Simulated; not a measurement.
Question: Excited configurations of the actinium ion Ac+: one electron is placed in a higher orbital outside [Rn] 7s1. The ground configuration is [Rn] 7s2. All-electron calculation, scalar-relativistic Kohn-Sham, LDA (Slater exchange, Perdew-Wang correlation), spin-unpolarised, spherical densities, finite nucleus; Fermi nuclear charge, rms radius 5.6697 fm. Program: a radial shooting solver on a logarithmic mesh with Libxc functionals. Excitation = E - E(ground); binding = E(ion) - E, where the ion is the core of charge +2; n* = 2/sqrt(2 binding) in atomic units, and the quantum defect is n - n*.

| outer orbital | excitation (eV) | binding (eV) | n* | quantum defect | eigenvalue (eV) | <r> (bohr) |
|---|---|---|---|---|---|---|
| 5f | 3.556 | 8.626 | 2.512 | 2.488 | -3.980 | 2.254 |
| 6d | 1.169 | 11.013 | 2.223 | 3.777 | -7.642 | 3.189 |
| 7p | 3.852 | 8.330 | 2.556 | 4.444 | -6.274 | 4.990 |
| 7d | 7.462 | 4.720 | 3.396 | 3.604 | -3.509 | 7.678 |
| 7f | 9.727 | 2.455 | 4.708 | 2.292 | -1.852 | 14.49 |

Estimate the row for 6f.

Answer: excitation (eV) 8.509; binding (eV) 3.674; n* 3.849; quantum defect 2.151; eigenvalue (eV) -2.537; <r> (bohr) 8.245. The Delta-SCF ionisation energy is 12.182 eV (NIST Atomic Spectra Database: 11.75 eV, semi-empirical). Self-interaction in the functional shifts the binding energies and quantum defects, so they are the method's values and not measured ones. Spin polarisation and multiplet splitting are left out, so open shells lie too high by an amount that depends on their filling.

Beside tabulated values, note that spin-unpolarised runs miss the spin-polarisation part of the exchange energy of open shells, and scalar-relativistic runs lack spin-orbit coupling.

Cost: 8 timed runs behind this took 0.13 to 0.15 s of wall time each (median 0.14 s), on one thread (processor not recorded).
